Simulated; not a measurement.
Values are calculated unless marked as measured or tabulated.
Coulomb parameter of the 5f shell of the neptunium ion Np+ in the model configuration [Rn] 5f4 6d1 7s1, as a second difference U = [E(n + 0.25) + E(n - 0.25) - 2 E(n)] / (0.25)^2 with all orbitals relaxed. "Bare": the charge of the atom changes with n. "Screened": the 7s shell takes up the change at fixed total charge, which measures U(5f,5f) + U(7s,7s) - 2 U(5f,7s). Code: a radial shooting solver on a logarithmic mesh with Libxc functionals. Model: scalar-relativistic Kohn-Sham, BLYP, spin-unpolarised, spherical densities, point nucleus.

| case | configuration | E - E(n) (eV) |
|---|---|---|
| start | [Rn] 5f4 6d1 7s1 | 0.000 |
| bare +0.25 | [Rn] 5f4.25 6d1 7s1 | -2.222 |
| bare -0.25 | [Rn] 5f3.75 6d1 7s1 | 2.917 |
| screened +0.25 | [Rn] 5f4.25 6d1 7s0.75 | -0.102 |
| screened -0.25 | [Rn] 5f3.75 6d1 7s1.25 | 0.311 |

U(bare) = 11.121 eV, U(screened by 7s) = 3.338 eV, against the Slater integral F0(5f,5f) = 17.864 eV with frozen orbitals.

Cost: 5 timed runs behind this took 0.28 to 0.29 s of wall time each (median 0.28 s), on one thread (processor not recorded).
